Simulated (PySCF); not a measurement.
# C2H6B2: where a starting geometry ends

The starting geometry of this gas-phase singlet was optimised with GFN2-xTB; its bonds are those of `B/C=C\B`.

```yaml
atoms:
  - { symbol: C, position_ang: [1.4429, 1.5680, -0.6440] }
  - { symbol: C, position_ang: [1.8159, 2.4800, -1.5737] }
  - { symbol: B, position_ang: [0.0514, 0.9073, -0.4763] }
  - { symbol: B, position_ang: [0.9440, 3.0876, -2.7014] }
  - { symbol: H, position_ang: [-0.8308, 1.1329, -1.2037] }
  - { symbol: H, position_ang: [-0.1111, 0.1593, 0.4100] }
  - { symbol: H, position_ang: [2.2138, 1.2678, 0.0648] }
  - { symbol: H, position_ang: [2.8488, 2.8220, -1.5179] }
  - { symbol: H, position_ang: [1.4397, 3.8390, -3.4502] }
  - { symbol: H, position_ang: [-0.1839, 2.8200, -2.8216] }
```

Task: Where would you expect an optimisation with PBE0-D4/def2-SVP to take it?

Result: New bonds form, giving a structure with H10 bridging B3 and B4, given below by its coordinates. Distances that change by over a tenth: B4–H10 (1.17 → 1.34 Å). Contacts that close: C1–B4 (2.61 → 1.74 Å), B3–B4 (3.24 → 1.85 Å), B3–H10 (3.04 → 1.35 Å).

The energy falls by 0.60 eV over 103 steps:

```json
{"step": "1", "E − E(last) (eV)": "0.599"}
{"step": "12", "E − E(last) (eV)": "0.512"}
{"step": "24", "E − E(last) (eV)": "0.773"}
{"step": "35", "E − E(last) (eV)": "0.282"}
{"step": "46", "E − E(last) (eV)": "0.276"}
{"step": "58", "E − E(last) (eV)": "0.259"}
{"step": "69", "E − E(last) (eV)": "0.238"}
{"step": "80", "E − E(last) (eV)": "0.126"}
{"step": "92", "E − E(last) (eV)": "0.000"}
{"step": "103", "E − E(last) (eV)": "0.000"}
```

Final geometry (Å):

```xyz
10

C     1.5311    1.6505   -0.9340
C     2.0345    2.8200   -1.3917
B    -0.0210    1.3966   -1.3413
B     1.0912    2.3559   -2.4631
H    -0.7186    1.9014   -0.4863
H    -0.3804    0.3454   -1.8208
H     2.0748    0.8573   -0.4037
H     3.0025    3.2940   -1.2334
H     1.2723    2.1042   -3.6261
H    -0.2151    2.4261   -2.1902
```

The end wasn't checked by frequencies. Run with PySCF 2.14.0, 9.1 min on 2 threads of Intel(R) Xeon(R) Platinum 8259CL CPU @ 2.50GHz (Skylake/Cascade Lake) (shared host).
